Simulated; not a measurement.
Results at the PBE0-D4/def2-TZVP geometry: size of the dipole moment (ωB97M-V/def2-TZVPP) 2.20 D; ideal-gas entropy at 298 K and 1 bar (rigid rotor, harmonic PBE0-D4/def2-TZVP) 385 J/(mol·K); size of the dipole moment (B3LYP/def2-TZVPP) 2.22 D.

Each molecule was computed in one conformer, which needn't be the lowest.

Q: Which molecule gave them?
A. `CC(F)[O][GaH][NH2]`
B. `NC1=C[SiH2]1`
C. `S=CS`
D. `CN[C](O)(F)[GaH2]`

A: D. The others give `NC1=C[SiH2]1`: 2.01, 294, 2.05; `CC(F)[O][GaH][NH2]`: 1.49, 394, 1.52; `S=CS`: 1.66, 274, 1.72.

B3LYP here is the variant with VWN-RPA as its local correlation; programs differ in this.

Wall times of runs on species here: PBE0-D4/def2-TZVP vibrational analysis (4 runs), 35 s to 2.5 min each. They ran on 2 threads of AMD EPYC 7R13 or Arm Neoverse V1, plus one NVIDIA H100 GPU for 2 of the runs. Shared hosts and GPUs; development build.
